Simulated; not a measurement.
Pt3+, 75 electrons, occupied as [Kr] 4d10 4f14 5s1 5p6 5d7 5f1 (not the ground configuration). Calculated with a radial shooting solver on a logarithmic mesh with Libxc functionals: Dirac Kohn-Sham, PBEsol, spin-unpolarised, spherical densities, point nucleus; open shells fill j = l - 1/2 first.

Unscreened Slater integrals over Kohn-Sham orbitals (hartree). Large and small components are both included. Empty in this configuration: 5f7/2.

integral,value
"F0(5f5/2,5f5/2)",0.24846
"F2(5f5/2,5f5/2)",0.12629
"F4(5f5/2,5f5/2)",0.081408
"F0(5f5/2,5d5/2)",0.31928
"F2(5f5/2,5d5/2)",0.096209
"F4(5f5/2,5d5/2)",0.049807
"G1(5f5/2,5d5/2)",0.079482
"G3(5f5/2,5d5/2)",0.047348
"G5(5f5/2,5d5/2)",0.033042
"F0(5f5/2,5d3/2)",0.32007
"F2(5f5/2,5d3/2)",0.093409
"G1(5f5/2,5d3/2)",0.074766
"G3(5f5/2,5d3/2)",0.044584
"F0(5f5/2,5p3/2)",0.32532
"F2(5f5/2,5p3/2)",0.070392
"G2(5f5/2,5p3/2)",0.028788
"G4(5f5/2,5p3/2)",0.019265
"F0(5f5/2,5f7/2)",0.24774
"F2(5f5/2,5f7/2)",0.12606
"F4(5f5/2,5f7/2)",0.081298
"G2(5f5/2,5f7/2)",0.12605
"G4(5f5/2,5f7/2)",0.081290
"G6(5f5/2,5f7/2)",0.059174
"F0(5d5/2,5d5/2)",0.62863
"F2(5d5/2,5d5/2)",0.33113
"F4(5d5/2,5d5/2)",0.22132
"F0(5d5/2,5d3/2)",0.63715
"F2(5d5/2,5d3/2)",0.33534
"G2(5d5/2,5d3/2)",0.33492
"G4(5d5/2,5d3/2)",0.22391
"F0(5d5/2,5p3/2)",0.70180
"F2(5d5/2,5p3/2)",0.35594
"G1(5d5/2,5p3/2)",0.43449
"G3(5d5/2,5p3/2)",0.27039
"F0(5d5/2,5f7/2)",0.31726
"F2(5d5/2,5f7/2)",0.094665
"F4(5d5/2,5f7/2)",0.048743
"G1(5d5/2,5f7/2)",0.077167
"G3(5d5/2,5f7/2)",0.046008
"G5(5d5/2,5f7/2)",0.032123
"F0(5d3/2,5d3/2)",0.64610
"F2(5d3/2,5d3/2)",0.34023
"F0(5d3/2,5p3/2)",0.71443
"F2(5d3/2,5p3/2)",0.36635
"G1(5d3/2,5p3/2)",0.45350
"G3(5d3/2,5p3/2)",0.28222
"F0(5d3/2,5f7/2)",0.31803
"F2(5d3/2,5f7/2)",0.091869
"G3(5d3/2,5f7/2)",0.043250
"G5(5d3/2,5f7/2)",0.030220
"F0(5p3/2,5p3/2)",0.81449
"F2(5p3/2,5p3/2)",0.44007
"F0(5p3/2,5f7/2)",0.32310
"F2(5p3/2,5f7/2)",0.068962
"G2(5p3/2,5f7/2)",0.027513
"G4(5p3/2,5f7/2)",0.018436
"F0(5f7/2,5f7/2)",0.24702
"F2(5f7/2,5f7/2)",0.12585
"F4(5f7/2,5f7/2)",0.081196
"F6(5f7/2,5f7/2)",0.059118

Time and hardware: the run behind this took 0.21 s of wall time on one thread (processor not recorded).
